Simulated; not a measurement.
Reactions of FH₆NOSi₂ (`N[SiH](O)[SiH2]F`).

Gas-phase electronic energies from the program, PBE0-D4/def2-TZVP geometries. CCSD(T)/CBS is the MP2 limit (def2-TZVPP, def2-QZVPP) plus CCSD(T) − MP2 in def2-TZVPP, frozen cores. This one scheme is used for every species. def2 core potentials past Kr. For I, In outer-core shells are correlated without core-valence functions, which leaves a few kJ/mol of doubt a bond. Each species was taken in one conformer, which may not be the lowest.

**Question.** Order these by ΔE at CCSD(T)/CBS, lowest first. (Best estimate.)
A. `N[SiH](O)[SiH2]F` + `N[SiH](F)S` → `N[Si@H](F)S[Si@@H](N)O` + `F[SiH3]`
B. `N[SiH](O)[SiH2]F` + `CO[SiH](N)Cl` → `N[Si@H](Cl)[Si@@H](N)O` + `CO[SiH2]F`
C. `N[SiH](O)[SiH2]F` + `B[CH2][Al]([CH3])[CH3]` → `B[SiH](N)[SiH2]F` + `[CH3][Al]([CH3])[CH2]O`
D. `N[SiH](O)[SiH2]F` + `[Cl][InH][I]` → `O[SiH](I)[SiH2]F` + `[NH2][InH][Cl]`

**Answer.** A (-102.3 kJ/mol), B (-15.9 kJ/mol), D (+94.9 kJ/mol), C (+294.0 kJ/mol).

Largest T1 diagnostic: 0.014, for `[NH2][InH][Cl]`.

Wall times of runs on species here: PBE0-D4/def2-TZVP vibrational analysis (7 runs), 7.5 s to 4.5 min each. They ran on 2 to 4 threads of various Arm Neoverse and Intel Xeon processors (where recorded). Some shared hosts; development build.
